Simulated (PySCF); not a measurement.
Isomers of C5H12O2Si2, mass 160.038 u with the commonest isotopes. The calculation used PBE0/pcSseg-1 in PySCF (dipole) on a GFN2-xTB geometry, gas phase. One conformer each, none proved a minimum here; rigid rotors.

**Question.** Order these by dipole moment, smallest first.
A. `[CH3:1][CH2:2][C:3]1=[C:4]([O:5][CH3:6])[SiH2:7][SiH2:8][O:9]1` with C1–C2–C3–C4 -98°, C3–C4–O5–C6 -163°
B. `[OH:1][SiH:2]([OH:3])[C@@H:4]1[CH2:5][Si@@H:6]1[CH:7]1[CH2:8][CH2:9]1` with H–O1–Si2–O3 -37°, O1–Si2–O3–H -170°, O1–Si2–C4–C5 94°, C5–Si6–C7–C8 110°
C. `[CH3:1]/[C:2]([SiH3:3])=[C:4](/[CH3:5])[SiH2:6][O:7][CH:8]=[O:9]` with C2–C4–Si6–O7 163°, C4–Si6–O7–C8 77°, Si6–O7–C8–O9 0°
D. `[CH2:1]=[C:2]([CH3:3])[Si@@H:4]1[CH2:5][C@@H:6]1[SiH:7]([OH:8])[OH:9]` with C1–C2–Si4–C5 -174°, C5–C6–Si7–O8 -174°, C6–Si7–O8–H -54°, C6–Si7–O9–H -137°
E. `[O:1]=[C:2]1[CH2:3][O:4][CH2:5][C@H:6]([CH2:7][SiH3:8])[SiH2:9]1` with C5–C6–C7–Si8 171°, O1–C2–C3–O4 155°, C2–C3–O4–C5 64°, C3–O4–C5–C6 -83°, O4–C5–C6–C7 -176°
F. `[CH3:1][CH2:2][Si@H:3]1[SiH2:4][O:5][CH:6]=[C:7]1[O:8][CH3:9]` with C1–C2–Si3–Si4 84°, C6–C7–O8–C9 -1°

**Answer.** B (0.61 D), F (0.98 D), D (1.19 D), A (1.57 D), C (1.92 D), E (3.00 D).

**Question.** Order these by radius of gyration √(Σ m r²/M), largest first.
A. `[O:1]=[C:2]1[CH2:3][O:4][CH2:5][C@H:6]([CH2:7][SiH3:8])[SiH2:9]1` with C5–C6–C7–Si8 171°, O1–C2–C3–O4 155°, C2–C3–O4–C5 64°, C3–O4–C5–C6 -83°, O4–C5–C6–C7 -176°
B. `[CH3:1][CH2:2][Si@H:3]1[SiH2:4][O:5][CH:6]=[C:7]1[O:8][CH3:9]` with C1–C2–Si3–Si4 84°, C6–C7–O8–C9 -1°
C. `[CH3:1][CH2:2][C@@H:3]1[CH2:4][O:5][SiH2:6][C:7](=[O:8])[SiH2:9]1` with C1–C2–C3–C4 -175°, C2–C3–C4–O5 171°, C3–C4–O5–Si6 71°, C4–O5–Si6–C7 -45°, O5–Si6–C7–O8 -156°
D. `[CH3:1][CH2:2][C:3]1=[C:4]([O:5][CH3:6])[SiH2:7][SiH2:8][O:9]1` with C1–C2–C3–C4 -98°, C3–C4–O5–C6 -163°
E. `[CH3:1]/[C:2]([SiH3:3])=[C:4](/[CH3:5])[SiH2:6][O:7][CH:8]=[O:9]` with C2–C4–Si6–O7 163°, C4–Si6–O7–C8 77°, Si6–O7–C8–O9 0°
F. `[OH:1][SiH:2]([OH:3])[C@@H:4]1[CH2:5][Si@@H:6]1[CH:7]1[CH2:8][CH2:9]1` with H–O1–Si2–O3 -37°, O1–Si2–O3–H -170°, O1–Si2–C4–C5 94°, C5–Si6–C7–C8 110°
G. `[CH3:1][SiH:2]([CH3:3])/[CH:4]=[CH:5]/[C:6](=[O:7])[O:8][SiH3:9]` with C1–Si2–C4–C5 -120°, C4–C5–C6–O7 0°, C5–C6–O8–Si9 180°

**Answer.** G (3.027 Å), E (2.552 Å), A (2.466 Å), F (2.389 Å), B (2.347 Å), C (2.321 Å), D (2.250 Å).

**Question.** Order these by rotational constant A, smallest first.
A. `[CH3:1][SiH:2]([CH3:3])/[CH:4]=[CH:5]/[C:6](=[O:7])[O:8][SiH3:9]` with C1–Si2–C4–C5 -120°, C4–C5–C6–O7 0°, C5–C6–O8–Si9 180°
B. `[CH3:1][CH2:2][C@@H:3]1[CH2:4][O:5][SiH2:6][C:7](=[O:8])[SiH2:9]1` with C1–C2–C3–C4 -175°, C2–C3–C4–O5 171°, C3–C4–O5–Si6 71°, C4–O5–Si6–C7 -45°, O5–Si6–C7–O8 -156°
C. `[O:1]=[C:2]1[CH2:3][O:4][CH2:5][C@H:6]([CH2:7][SiH3:8])[SiH2:9]1` with C5–C6–C7–Si8 171°, O1–C2–C3–O4 155°, C2–C3–O4–C5 64°, C3–O4–C5–C6 -83°, O4–C5–C6–C7 -176°
D. `[OH:1][SiH:2]([OH:3])[C@@H:4]1[CH2:5][Si@@H:6]1[CH:7]1[CH2:8][CH2:9]1` with H–O1–Si2–O3 -37°, O1–Si2–O3–H -170°, O1–Si2–C4–C5 94°, C5–Si6–C7–C8 110°
E. `[CH3:1][CH2:2][C:3]1=[C:4]([O:5][CH3:6])[SiH2:7][SiH2:8][O:9]1` with C1–C2–C3–C4 -98°, C3–C4–O5–C6 -163°
F. `[CH3:1]/[C:2]([SiH3:3])=[C:4](/[CH3:5])[SiH2:6][O:7][CH:8]=[O:9]` with C2–C4–Si6–O7 163°, C4–Si6–O7–C8 77°, Si6–O7–C8–O9 0°
G. `[O:1]=[CH:2][C:3]1([O:4][CH2:5][SiH3:6])[CH2:7][SiH2:8][CH2:9]1` with O1–C2–C3–O4 -165°, C2–C3–O4–C5 69°, C3–O4–C5–Si6 -175°, C2–C3–C7–Si8 90°, C3–C7–Si8–C9 16°, C7–Si8–C9–C3 -16°, C2–C3–C9–Si8 -95°
H. `[CH3:1][CH2:2][Si@H:3]1[SiH2:4][O:5][CH:6]=[C:7]1[O:8][CH3:9]` with C1–C2–Si3–Si4 84°, C6–C7–O8–C9 -1°
I. `[CH2:1]=[C:2]([CH3:3])[Si@@H:4]1[CH2:5][C@@H:6]1[SiH:7]([OH:8])[OH:9]` with C1–C2–Si4–C5 -174°, C5–C6–Si7–O8 -174°, C6–Si7–O8–H -54°, C6–Si7–O9–H -137°

**Answer.** E (1253 MHz), H (1337 MHz), I (1668 MHz), B (1862 MHz), D (1997 MHz), C (2217 MHz), F (2338 MHz), G (2412 MHz), A (3430 MHz).

```csv
SMILES,point group,Ia (u·Å²),Ib (u·Å²),Ic (u·Å²),κ,μa (D),μb (D),μc (D)
C/C([SiH3])=C(/C)[SiH2]OC=O,C1,216.17,862.52,1005.76,-0.91,1.02,1.01,1.27
O=C1COC[C@H](C[SiH3])[SiH2]1,C1,228.00,767.29,951.46,-0.85,2.18,1.77,1.06
CCC1=C(OC)[SiH2][SiH2]O1,C1,403.40,435.83,781.21,0.69,0.58,1.46,0.04
CC[C@@H]1CO[SiH2]C(=O)[SiH2]1,C1,271.44,613.06,839.97,-0.65,2.55,1.55,0.76
CC[Si@H]1[SiH2]OC=C1OC,C1,377.92,531.15,853.47,-0.04,0.11,0.89,0.40
C=C(C)[Si@@H]1C[C@@H]1[SiH](O)O,C1,302.92,663.36,752.67,-0.82,0.32,0.39,1.08
C[SiH](C)/C=C/C(=O)O[SiH3],Cs,147.33,1382.68,1403.42,-1.00,1.05,0.00,1.09
O[SiH](O)[C@@H]1C[Si@@H]1C1CC1,C1,253.13,723.70,850.06,-0.85,0.19,0.29,0.50
O=CC1(OC[SiH3])C[SiH2]C1,C1,209.56,838.27,925.30,-0.94,1.11,1.01,0.39
```

Run times: 9 timed runs behind this (PBE0/pcSseg-1 NMR shielding; inputs of 21 atoms) took 55 s to 2.6 min of wall time each (median 95 s), on one thread of various Arm Neoverse and Intel Xeon processors. The hosts were shared, so the times are rough.
